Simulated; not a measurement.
Values are calculated unless marked as measured or tabulated.
Polarisability of the astatine ion At3+, [Hg] 6p2, at imaginary frequency. Code: a radial shooting solver on a logarithmic mesh with Libxc functionals. Model: scalar-relativistic Kohn-Sham, exchange-only LDA, spin-polarised, spherical densities, finite nucleus; open shells are filled with parallel spins first (spin-orbit coupling, left out, can overturn this in heavy ions); Fermi nuclear charge, rms radius 5.5391 fm. Response by self-consistent Sternheimer equations with the Hartree and adiabatic exchange-only LDA kernel, the relativistic mass of each level held fixed and spin-orbit coupling left out.

w (hartree),alpha1(iw) (bohr^3)
0.00266,11.33
0.0143,11.33
0.0360,11.30
0.0697,11.21
0.118,11.00
0.186,10.56
0.280,9.754
0.413,8.474
0.605,6.783
0.892,4.961
1.35,3.336
2.12,2.044
3.59,1.065
6.94,0.4126
17.5,0.09970

Static values: alpha1 = 11.33 bohr^3 (1.679 angstrom^3; uncoupled 18.88). C6 = 79.07, triple-dipole C9 = 618.9 atomic units. One-pole (London) frequency 4 C6 / (3 alpha1^2) = 0.821 hartree, against 1.185 for minus the highest occupied eigenvalue.

The run behind this took 3.8 s of wall time on one thread (processor not recorded).
